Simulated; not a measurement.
Consider the formal exchange of groups at a B–O bond: `BOCO[SiH3]` + `[SiH3][SbH2]` → `[BH2][SbH][SiH3]` + `OCO[SiH3]`.

Calculated with an electronic-structure code (gas phase, PBE0-D4/def2-TZVP geometries, no zero-point term in ΔE). CCSD(T)/CBS adds triple-zeta CCSD(T) − MP2 to the extrapolated MP2 energy (def2 sets, frozen cores). DFT in def2-TZVPP. def2 core potentials past Kr. For Sb outer-core shells are correlated without core-valence functions, which leaves a few kJ/mol of doubt a bond. One conformer a species, not always the lowest.

```tsv
level	ΔE (kJ/mol)
ωB97X-V	135.1
r2SCANh	130.9
LC-ωPBE	132.8
HF/CBS(def2)	142.1
```

(1) What does CCSD(T)/CBS give? (Best estimate.)

Largest T1 diagnostic among the species: 0.015.

Results:

(1) The calculation gave: +127.3 kJ/mol. The listed levels differ from it by 7.8, 3.6, 5.5, 14.8 kJ/mol.

In def2-TZVPP, CCSD(T) changes the Hartree–Fock value by −10.1 kJ/mol (the triples alone add −1.0 kJ/mol) and MP2 changes it by −14.4 kJ/mol. Leaving LDA and LC-ωPBE aside and taking each functional with its dispersion term where it has one, the values, not all of them listed here, spread over 19.9 kJ/mol, from revPBE-D4 to CAM-B3LYP-D4. LDA lies +10.9 kJ/mol from PBE without D4.

CCSD(T)/CBS has its own doubt, a few kJ/mol and more with outer-core shells, so smaller differences from it don't rank the levels.

Wall-clock times of runs on species here (7 to 12 atoms): revPBE-D4/def2-TZVPP single point (4 runs), 1.9 to 2.5 s each; PBE0-D4/def2-TZVP vibrational analysis (4 runs), 92 s to 3.2 min each. They ran on 2 to 4 threads of Arm Neoverse V1 (where recorded). Some hosts were shared with other jobs. The program was a development build.
